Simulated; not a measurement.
Consider the hydrogenolysis of the Sn–N bond: `O=C=[N][SnH2][N]=C=O` + H₂ → `O=C=[N][SnH3]` + `N=C=O`.

Isolated molecules relaxed with PBE0-D4/def2-TZVP; ΔE leaves out vibrations. CCSD(T)/CBS adds triple-zeta CCSD(T) − MP2 to the extrapolated MP2 energy (def2 sets, frozen cores). This one scheme is used for every species. DFT in def2-TZVPP. Elements past krypton have def2 core potentials. For Sn outer-core shells are correlated without core-valence functions, which leaves a few kJ/mol of doubt a bond. One conformer a species, not always the lowest.

CCSD(T)/CBS gives +0.36 eV.

(1) Another level gave +0.25 eV. Which?
A. CCSD(T)/def2-TZVPP
B. ωB97M-V/def2-TZVPP
C. MP2/def2-TZVPP
D. PBE0/def2-TZVPP

Largest T1 diagnostic among the species: 0.018.

## Answers

(1) B. ωB97M-V 0.25, PBE0 0.16, CCSD(T)/def2-TZVPP 0.31, MP2/def2-TZVPP 0.41 eV.

The D4 term adds +0.10 eV with B3LYP and +0.06 eV with PBE0; it sums over pairs of atoms, weighted by their polarisabilities, and B3LYP, whose exchange is more repulsive, gets the larger term. In def2-TZVPP, CCSD(T) changes the Hartree–Fock value by +0.08 eV (the triples alone add +0.04 eV) and MP2 changes it by +0.17 eV.

B3LYP here is the variant with VWN-RPA as its local correlation; programs differ in this.

CCSD(T)/CBS has its own doubt, a few kJ/mol and more with outer-core shells, so smaller differences from it don't rank the levels.

Wall times of runs on species here (2 to 9 atoms): PBE0-D4/def2-TZVPP single point (4 runs), 0.05 to 3.1 s each; wB97M-V/def2-TZVPP single point (4 runs), 0.15 to 12 s each; PBE0-D4/def2-TZVP relaxation (4 runs), 0.15 s to 4.1 min each; PBE0-D4/def2-TZVP vibrational analysis (4 runs), 0.15 s to 2.9 min each. They ran on 2 to 4 threads of Arm Neoverse V2 (where recorded). Some hosts were shared with other jobs. The program was a development build.
